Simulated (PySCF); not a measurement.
Cl6Si2, charge +1, doublet, at a GFN2-xTB geometry (a state made from the parent by changing its charge; the spin is typed, not shown lowest); HF/STO-3G in PySCF.

Starting point, a job that works:

PySCF was given this input:
```python
from pyscf import gto, scf

mol = gto.Mole()
mol.atom = '''
    Cl    2.02696093   -0.48399926   -1.61947615
    Si    1.35690799   -0.13881697    0.21006704
    Cl    1.83887369    1.61731700    0.98405191
    Cl    1.42912303   -1.67501252    1.45515268
    Si   -1.35690799    0.13881697   -0.21006704
    Cl   -1.43058928    1.69093424   -1.43516014
    Cl   -1.83430018   -1.60806113   -1.00747763
    Cl   -2.03006820    0.45882167    1.62290933
'''
mol.basis = 'sto-3g'
mol.charge = 1
mol.spin = 1
mol.verbose = 4
mol.build()

mf = scf.UHF(mol)
mf.kernel()
mf.analyze()
```

It converges to -3298.64859 Eh.

Edit:
```diff
 mol.spin = 1
+mol.unit = 'Bohr'
 mol.build()
```

**Question.** What does the program do after this edit?

**Answer.** unit='Bohr' was typed over coordinates in ångström. The run ends without an error, but with the wrong result: -3279.41773 Eh against -3298.64859 Eh for the correct input (19.23 Eh). Signs: nuclear repulsion 2283.63 Eh in place of 1208.44 Eh.

Edit:
```diff
 mol.basis = 'sto-3g'
-mol.charge = 1
+mol.charge = 2
 mol.spin = 1
```

**Question.** What happens when this is run?

**Answer.** The charge was typed as 2. The program stops before any SCF cycle: `RuntimeError: Electron number 128 and spin 1 are not consistent`.

Edit:
```diff
+Cl   -1.43058928    1.69093424   -1.43516014
```

**Question.** What does the program do after this edit?

**Answer.** The line of atom 6 was pasted twice. The program stops before any SCF cycle: `RuntimeError: Electron number 146 and spin 1 are not consistent`.
